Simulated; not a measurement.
`O=C[SiH](Cl)O[SiH3]` + `BNC` → `BN(C)[SiH3]` + `O=C[SiH](O)Cl`  (ligand exchange at the Si–O bond)

Program: an electronic-structure code. Geometries: PBE0-D4/def2-TZVP. ΔE: electronic, gas phase. CBS: MP2 limit from def2 TZ/QZ plus the TZ coupled-cluster correction, frozen cores. DFT in def2-TZVPP. One conformer a species, not always the lowest.

`O=C[SiH](Cl)O[SiH3]`:

Cartesian coordinates in Å:
```
O 0.222 -1.992 0.173
C 0.264 -1.410 1.229
Si -0.103 0.473 1.263
Cl 1.627 1.364 1.907
O -0.488 0.912 -0.235
Si -0.263 0.511 -1.824
H 0.538 -1.965 2.156
H -1.180 0.843 2.205
H -0.476 1.755 -2.605
H 1.117 0.017 -2.043
H -1.259 -0.508 -2.227
```

`BNC`:

```xyz
9

B     1.163    0.701    0.372
N     0.321   -0.068   -0.410
C    -1.021   -0.491   -0.084
H     0.777    1.078    1.442
H     2.254    0.967   -0.044
H     0.642   -0.388   -1.311
H    -1.285   -0.103    0.899
H    -1.748   -0.114   -0.809
H    -1.104   -1.582   -0.057
```

`BN(C)[SiH3]`:

Cartesian coordinates in Å:
```
B -1.020 -0.988 -0.824
N -0.186 -0.178 -0.052
C -0.236 -0.188 1.405
Si 0.983 0.912 -0.766
H -0.939 -0.943 -2.018
H -1.802 -1.715 -0.277
H -0.992 -0.897 1.743
H 0.729 -0.479 1.831
H -0.489 0.802 1.798
H 0.692 2.304 -0.325
H 0.914 0.808 -2.239
H 2.345 0.562 -0.278
```

`O=C[SiH](O)Cl`:

Cartesian coordinates in Å:
```
O -1.329 -1.105 -0.888
C -0.700 -1.030 0.142
Si 0.436 0.503 0.370
O 0.122 1.454 -0.908
Cl 2.350 -0.232 0.387
H -0.768 -1.849 0.891
H 0.241 1.253 1.626
H -0.350 1.005 -1.619
```

```tsv
species	B97M-V energy (Eh)
`O=C[SiH](Cl)O[SiH3]`	-1230.66837
`BNC`	-121.38699
`BN(C)[SiH3]`	-412.02832
`O=C[SiH](O)Cl`	-939.99997
```

(1) Work out ΔE.

Largest T1 diagnostic among the species: 0.014.

## Answers

(1) ΔE = (-412.02832) + (-939.99997) − (-1230.66837) − (-121.38699) = 0.02707 Eh = +71.1 kJ/mol. CCSD(T)/CBS gives +67.7 kJ/mol.

Leaving LDA and LC-ωPBE aside and taking each functional with its dispersion term where it has one, the values, not all of them listed here, spread over 18.9 kJ/mol, from revPBE-D4 to BHLYP-D4. LDA lies −4.0 kJ/mol from PBE without D4. At CCSD(T), def2-SVP lies +3.7 kJ/mol from the extrapolated value and def2-TZVPP −0.2 kJ/mol. From PBE to PBE0 (25 % exact exchange), in def2-TZVPP and without D4, ΔE moves by +3.2 kJ/mol.

Wall-clock times of runs on species here (8 to 12 atoms): LC-wPBE/def2-TZVPP single point (3 runs), 0.85 to 4.2 s each; PBE-D4/def2-TZVPP single point (4 runs), 0.9 to 4.5 s each; BHLYP-D4/def2-TZVPP single point (4 runs), 0.85 to 5.5 s each; CCSD(T)/def2-SVP single point (4 runs), 0.6 to 9 s each; PBE0-D4/def2-TZVP relaxation (4 runs), 4.7 to 57 s each; CCSD(T)/def2-TZVPP single point (4 runs), 10 s to 11 min each. They ran on 2 to 4 threads of various AMD EPYC, Arm Neoverse and Intel Xeon processors (where recorded). Some hosts were shared, and the program was a development build.
